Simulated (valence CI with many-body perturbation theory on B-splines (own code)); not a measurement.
# Missing levels of Cn⁹⁶⁺

Level of theory: valence CI with perturbative core correlation (CI+MBPT): six valence electrons over a frozen Dirac-Fock core [Ne], a basis of 9 s, 9 p, 8 d, 6 f, 3 g, 1 h functions for each j, with the one-electron correlation potential Σ1, the two-electron term Σ2, the three-electron term Σ3, Breit, model QED; selected CI, second order for the rest, scaled by the run's own slope (own B-spline code, finite nucleus).

The last digits are not significant, and no measured levels were compared; by estimate large intervals hold to a few tenths of a per cent, small ones and those within an open d or f shell to about a per cent. Among the levels kept, up to 1700 cm⁻¹ of a level comes from second order outside the variational space, and about a tenth of that is noise between levels of different J, which matters for small intervals. The start configuration was taken from a lighter ion of the sequence.

```
                         Level  E (× 10³ cm⁻¹)
    (3s^2 3p1/2^2 3p3/2^2) J=2            0.00
    (3s^2 3p1/2^2 3p3/2^2) J=0          277.22
(3s^2 3p1/2^2 3p3/2 3d3/2) J=2          3276.6
(3s^2 3p1/2^2 3p3/2 3d3/2) J=3               ?
(3s^2 3p1/2^2 3p3/2 3d3/2) J=1          3405.8
(3s^2 3p1/2^2 3p3/2 3d3/2) J=0               ?
    (3s^2 3p1/2^2 3d3/2^2) J=2               ?
    (3s^2 3p1/2^2 3d3/2^2) J=0          7067.6
(3s^2 3p1/2^2 3p3/2 3d5/2) J=4          7657.4
(3s^2 3p1/2^2 3p3/2 3d5/2) J=2          7794.0
(3s^2 3p1/2^2 3p3/2 3d5/2) J=3          8020.5
(3s^2 3p1/2^2 3p3/2 3d5/2) J=1          8190.8
(3s^2 3p1/2^2 3d3/2 3d5/2) J=3           11167
(3s^2 3p1/2^2 3d3/2 3d5/2) J=2           11314
(3s^2 3p1/2^2 3d3/2 3d5/2) J=4           11354
(3s^2 3p1/2^2 3d3/2 3d5/2) J=1           11407
    (3s^2 3p1/2^2 3d5/2^2) J=4               ?
    (3s^2 3p1/2^2 3d5/2^2) J=2               ?
    (3s^2 3p1/2^2 3d5/2^2) J=0           16243
      (3s^2 3p1/2 3p3/2^3) J=1               ?
```

Levels are named by their leading jj configuration (3d3/2^4 stands for four electrons in 3d with j = 3/2), which in mixed levels can hold well under half, so a name can repeat and another be missing.

**Question.** The levels stand in rising order. What does the calculation give for the missing energies?

**Answer.** (3s^2 3p1/2^2 3p3/2 3d3/2) J=3 3394.6; (3s^2 3p1/2^2 3p3/2 3d3/2) J=0 3413.9; (3s^2 3p1/2^2 3d3/2^2) J=2 6698.5; (3s^2 3p1/2^2 3d5/2^2) J=4 15744; (3s^2 3p1/2^2 3d5/2^2) J=2 15889; (3s^2 3p1/2 3p3/2^3) J=1 23845.

Time and hardware: the calculation behind this needed 5.1 min (wall time) on one thread of Intel Xeon at 2.3 GHz. The host was shared with other jobs.
